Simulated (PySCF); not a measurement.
BeF (SMILES [Be][F]), doublet, geometry from GFN2-xTB (such geometries of metal compounds can be far from the true shape) (the spin is typed, not shown lowest).

Here is a job for PySCF.
```python
from pyscf import gto, scf, dft

mol = gto.M(
    atom='''
Be   -0.000000   -0.000000   -0.967264
F     0.000000    0.000000    0.429895
''',
    basis='def2-svp',
    charge=0,
    spin=1,
    verbose=4,
    symmetry=True,
)

mf = dft.UKS(mol)
mf.xc = 'blyp'
mf.kernel()
mf.analyze()
```

Question: What does this run give for the HOMO energy, number of basis functions, nuclear repulsion energy, dipole moment?

Answer: 
```yaml
HOMO energy: -5.20 eV
number_of_basis_functions: 23
nuclear_repulsion_energy: 13.6351 Eh
dipole_moment: 1.04 D
```

These values belong to the state on which the SCF converged, which isn't shown to be the lowest.
